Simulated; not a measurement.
Effect of the nuclear size on the californium ion Cf46+, [Kr] 4d10 4f6. All-electron calculation, Dirac Kohn-Sham, PBE, spin-unpolarised, spherical densities, finite nucleus; open shells are shared between the two j in proportion to 2j + 1; Fermi nuclear charge, rms radius 5.84 fm. Program: a radial shooting solver on a logarithmic mesh with Libxc functionals. The rms radius is varied about that value; shifts are against it.

| rms radius (fm) | total energy shift (eV) | density at nucleus (e/bohr^3) | 1s1/2 shift (meV) | 2s1/2 shift (meV) | 4s1/2 shift (meV) | 4p1/2 shift (meV) | 4f7/2 shift (meV) | 5s1/2 (empty) shift (meV) | 5p1/2 (empty) shift (meV) |
|---|---|---|---|---|---|---|---|---|---|
| 5.0254 | -171 | 1.133e+07 | -65100 | -11700 | -860 | -90.6 | 19.6 | -329 | -36.3 |
| 5.3702 | -100 | 1.084e+07 | -38100 | -6870 | -503 | -53.1 | 11.5 | -192 | -21.2 |
| 5.8435 | 0 | 1.026e+07 | 0.000 | 0.000 | 0.000 | 0.000 | 0.000 | 0.000 | 0.000 |
| 6.4162 | 125 | 9.642e+06 | 47500 | 8560 | 628 | 66.5 | -14.3 | 240 | 26.6 |
| 6.6441 | 176 | 9.422e+06 | 66900 | 12000 | 883 | 93.6 | -20.2 | 337 | 37.5 |

Slopes of the eigenvalues against <r^2> in GHz/fm^2, as finite differences over the two radii next to the reference (eigenvalue slopes, not the field-shift constants of lines): 1s1/2 1680000, 2s1/2 303000, 4s1/2 22200, 4p1/2 2340, 4f7/2 -506, 5s1/2 (empty) 8480, 5p1/2 (empty) 939.

Cost: 5 timed runs behind this needed 0.15 to 0.17 s of wall time each (median 0.15 s), on one thread (processor not recorded).
